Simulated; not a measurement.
Species: neutral plutonium. Configuration: [Rn] 5f6 7s2.

Method: Dirac Kohn-Sham, BLYP, spin-unpolarised, spherical densities, finite nucleus; open shells fill j = l - 1/2 first; Fermi nuclear charge, rms radius 5.8948 fm; computed with a radial shooting solver on a logarithmic mesh with Libxc functionals.

Energy parts (eV):
total: -807391.99
kinetic: 998910.20
electron-nucleus: -2093223.03
Hartree: 300512.92
exchange-correlation: -13592.09

Orbitals (lengths in bohr, moments of r in powers of bohr; r(max) is where P^2 peaks):
orbital,occ.,eigenvalue (eV),<1/r>,r(max),<r>
1s1/2,2,-121877.7,127.3,0.007818,0.01323
2s1/2,2,-22948.87,32.35,0.04699,0.05470
2p1/2,2,-22173.14,32.35,0.03331,0.04413
2p3/2,4,-17911.30,23.37,0.04250,0.05463
3s1/2,2,-5830.977,11.75,0.1328,0.1425
3p1/2,2,-5471.532,11.66,0.1226,0.1336
3p3/2,4,-4484.073,9.287,0.1409,0.1525
3d3/2,4,-3908.613,9.192,0.1081,0.1313
3d5/2,6,-3710.599,8.722,0.1129,0.1369
4s1/2,2,-1501.819,5.039,0.2951,0.3092
4p1/2,2,-1337.550,4.933,0.2907,0.3070
4p3/2,4,-1077.299,4.116,0.3258,0.3440
4d3/2,4,-814.2140,3.938,0.3132,0.3398
4d5/2,6,-766.6634,3.773,0.3232,0.3508
4f5/2,6,-420.4927,3.515,0.2735,0.3380
4f7/2,8,-407.8708,3.453,0.2778,0.3433
5s1/2,2,-334.1547,2.252,0.6097,0.6402
5p1/2,2,-269.1090,2.141,0.6257,0.6641
5p3/2,4,-205.8787,1.835,0.6980,0.7438
5d3/2,4,-110.2236,1.612,0.7504,0.8287
5d5/2,6,-100.8335,1.548,0.7740,0.8570
5f5/2,6,-1.8667,0.9669,0.9864,1.438
5f7/2,0,-0.8794,0.9267,1.008,1.528
6s1/2,2,-48.1286,0.9387,1.297,1.423
6p1/2,2,-29.4401,0.8264,1.416,1.598
6p3/2,4,-19.6400,0.6923,1.623,1.864
7s1/2,2,-3.7259,0.3027,3.479,4.143

The highest occupied level is 5f5/2 at -1.867 eV. The density falls to 0.001 e/bohr^3 at r = 5.23 bohr. The electron density at the nucleus is 7.247e+06 e/bohr^3. For comparison, the ionisation energy in NIST's Atomic Spectra Database is 6.026 eV (measured). In exact Kohn-Sham theory the highest level is minus the ionisation energy, but local and semilocal functionals leave it too shallow, through self-interaction and a potential that decays too fast; potentials with the right tail come closer. Summed over all electrons, <r^2> = 98.59 bohr^2, which gives a Langevin (diamagnetic) susceptibility term of -78.1 x 10^-6 cm^3/mol.

Beside tabulated values, note that spin-unpolarised runs miss the spin-polarisation part of the exchange energy of open shells.

Time and hardware: the run behind this needed 0.23 s on one thread (processor not recorded).
